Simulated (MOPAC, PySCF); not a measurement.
Constitutional and geometric isomers with formula CH4N2Si. Isolated molecules, 0 K electronic values unless said otherwise. One relaxed conformer stands for each flexible species; it need not be the lowest. Strings in code marks are SMILES.

Quantity: vertical ionisation energy (energy after one electron is removed minus that of the parent at the parent's geometry), in eV.

Level 1: B3LYP/6-31G* // B3LYP-D3(BJ)/def2-TZVP (PySCF)
Level 2: PBE/6-31G* // B3LYP-D3(BJ)/def2-TZVP (PySCF)
Level 3: minus the HOMO energy of PM7 // B3LYP-D3(BJ)/def2-TZVP (MOPAC)
Level 4: minus the HOMO energy of SVWN5/6-31G* // B3LYP-D3(BJ)/def2-TZVP (PySCF)

```tsv
species	level 2	level 3	level 4
`N#C[SiH2]N`	10.08	10.55	6.60
`[H]/N=[SiH]/N=C` (C–N–Si–N torsion 59°)	8.77	9.55	5.73
`N=C=[SiH]N`	7.47	8.04	4.54
```

Problem. What does level 1 give for each, and how far do the other levels lie from it on average?

Solution. 
- `N#C[SiH2]N`: 10.43
- `[H]/N=[SiH]/N=C` (C–N–Si–N torsion 59°): 8.86
- `N=C=[SiH]N`: 7.55
Mean absolute difference from level 1, which has limits of its own, over these rows (drawn at random from the members that have all these levels): level 2 0.178 eV, level 3 0.431 eV, level 4 3.33 eV.
